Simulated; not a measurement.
Values are calculated unless marked as measured or tabulated.
Ionisation of the radium ion Ra3+, [Hg] 6p5, to Ra4+, [Hg] 6p4, under several functionals. Scalar-relativistic Kohn-Sham, spin-polarised, spherical densities, point nucleus; open shells are filled with parallel spins first (spin-orbit coupling, left out, can overturn this in heavy ions); a radial shooting solver on a logarithmic mesh with Libxc functionals.

\begin{tabular}{lrrrrrr}
functional & E(Ra3+) (hartree) & Exc (hartree) & IE (eV) & -e(HOMO) (eV) & <r> HOMO (bohr) & IE error (eV) \\ \hline
AM05 & -24960.3070 & -423.4591 & 43.798 & 38.680 & 1.992 & +2.798 \\
B86b exchange with PBE correlation & -24974.1186 & -437.1629 & 43.765 & 38.647 & 1.996 & +2.765 \\
BP86 & -24975.0939 & -438.1305 & 43.915 & 38.779 & 1.994 & +2.915 \\
LDA (Slater exchange, Perdew-Wang correlation) & -24959.6981 & -422.8406 & 44.145 & 38.953 & 1.994 & +3.145 \\
PBEsol & -24966.1980 & -429.2858 & 43.812 & 38.694 & 1.993 & +2.812 \\
LDA (Slater exchange, VWN5 correlation) & -24959.7340 & -422.8768 & 44.144 & 38.954 & 1.994 & +3.144 \\
\end{tabular}

NIST Atomic Spectra Database: 41 eV (theoretical). Closest: B86b exchange with PBE correlation. The Delta-SCF values span 0.38 eV, the total energies 15.40 hartree. The highest occupied level is 6p. Open shells are spherical and high-spin; term and fine-structure splittings are not resolved. Spin-orbit splitting is averaged out at the scalar-relativistic level.

Run times: 12 timed runs behind this took 0.41 to 0.45 s of wall time each (median 0.43 s), on one thread (processor not recorded).
